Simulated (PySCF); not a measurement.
Point groups of optimised structures. Method used: PBE0-D3(BJ)/def2-SVP geometry optimisation, gas phase in PySCF 2.14.0. The symmetry is that of the one conformer found, every atom within 0.08 Å of its image; none is proved a minimum here.

Q: Point group, rotor type and polarity of `[CH3:1][O:2]/[CH:3]=[C:4](\[C:5]#[N:6])[O:7][CH:8]([F:9])[F:10]` with C1–O2–C3–C4 177°, C3–C4–O7–C8 107°, C4–O7–C8–F9 170°?

A: C1; asymmetric top; symmetry number 1; this conformer is chiral (no improper operation); dipole 5.04 D; A, B, C = 1980, 779.2, 608.4 MHz.

Q: Point group, rotor type and polarity of `[CH2:1]=[CH:2][c:3]1[c:4]([CH:5]=[O:6])[c:7]1=[O:8]` with C1–C2–C3–C4 180°, C3–C4–C5–O6 1°?

A: Cs; asymmetric top; symmetry number 1; 2 operations, which sort the 12 atoms into 12 sets; dipole 2.59 D, in the ab plane, which is the mirror; heavy atoms equivalent by symmetry: none.

Q: Point group, rotor type and polarity of `ClB(Cl)C=[Te]`?

A: Cs; near-prolate asymmetric top; symmetry number 1; 2 operations, which sort the 6 atoms into 6 sets; dipole 1.10 D, in the ab plane, which is the mirror; A, B, C = 3472, 655.1, 551.1 MHz.

Q: `[TeH:1][SiH2:2][CH:3]1[CH2:4][CH2:5]1` with H–Te1–Si2–C3 172°, Te1–Si2–C3–C4 78°: symmetry, top, dipole?

A: C1; near-prolate asymmetric top; symmetry number 1; this conformer is chiral (no improper operation); dipole 1.47 D.

Time and hardware: 4 timed runs behind this (PBE0-D3(BJ)/def2-SVP geometry optimisation; inputs of 6 to 15 atoms) took 18 s to 2.5 min of wall time each, on one thread of various Arm Neoverse and Intel Xeon processors. The hosts were shared, so the times are rough.
